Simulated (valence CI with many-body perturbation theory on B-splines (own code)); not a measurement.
## Rf LXV: key properties

Level of theory: valence CI with perturbative core correlation (CI+MBPT): four valence electrons over a frozen Dirac-Fock core [Kr], radial functions for each j: 7 s, 7 p, 8 d, 6 f, 4 g, 1 h, with the one-electron correlation potential Σ1, the two-electron term Σ2, the three-electron term Σ3, Breit, model QED; selected CI, second order for the rest, scaled by the run's own slope (own B-spline code, finite nucleus).

No measured spectrum was set against this ion. As an estimate, large intervals hold to a few tenths of a per cent, small ones and those within an open d or f shell to about a per cent. The list stops below the first excitations out of the core. Only levels of the ground parity were solved; by the run's estimate the other parity begins above the list, which can be wrong where configurations are misplaced.

Levels are named by their leading jj configuration (3d3/2^4 stands for four electrons in 3d with j = 3/2), which in mixed levels can hold well under half, so a name can repeat and another be missing.

Rates and lifetimes use the calculated energies. Strong lines usually hold to 10 to 20 %, long lifetimes can be off by a factor of two.

Question: What is the ground level?

Answer: (4d3/2^4) J=0, composition 62 % 4d⁴ ³P + 22 % 4d⁴ ⁵D + 16 % 4d⁴ ¹S.

Question: What is the ionisation energy?

Answer: 4490.8 eV; NIST lists 4489 ± 24 eV (theoretical).

Question: How well does LS coupling describe the low levels?

Answer: Among the lowest 14 levels the leading LS term, summed over configurations, holds 48 % on average. For single configurations the figures are 48 % in LS and 99 % in jj coupling. Terms mix most in the J = 2 level at 113.68 eV, where the leading one holds 22 %.

Run time: the run behind this took 47 s on one thread of Arm Neoverse V1. The host was shared with other jobs.
